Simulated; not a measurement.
## F2H2SiSn: structure from calculated spectroscopic constants

These gas-phase data were calculated for one isomer of F2H2SiSn at PBE0-D3(BJ)/def2-SVP (harmonic, unscaled wavenumbers; equilibrium rotational constants with average atomic masses):

```
rotational constants            : 6.028, 1.428, 1.17 GHz
all wavenumbers above 1500 cm⁻¹ : 2207, 2192
```

Candidates:

(1) `F[SiH](F)[SnH]`, a singlet
(2) `F[SiH2][Sn][F]`, a singlet

Assign the data to one candidate and say why.

Candidate (2). No mode falls between 1650 and 2000 cm⁻¹, where the Sn–H stretch of (1) would stand.

The same quantities for all candidates:

```tsv
	rotational constants (GHz)	wavenumbers above 1500 cm⁻¹	E above the lowest, PBE0-D3(BJ)/def2-SVP (kcal/mol)
(1)	6.32, 1.238, 1.101	2218, 1745	0.0
(2)	6.028, 1.428, 1.17	2207, 2192	9.9
```

Harmonic stretches to hydrogen usually lie a few per cent above observed fundamentals. Each candidate is one conformer. Atoms past krypton carry core potentials. Programs: an electronic-structure code.

Timing: 4 timed runs behind this (inputs of 6 atoms) needed 9.9 to 54 s of wall time each, on 2 threads of Intel Xeon Platinum 8375C (Ice Lake). The hosts were shared with other jobs. The program was a development build.
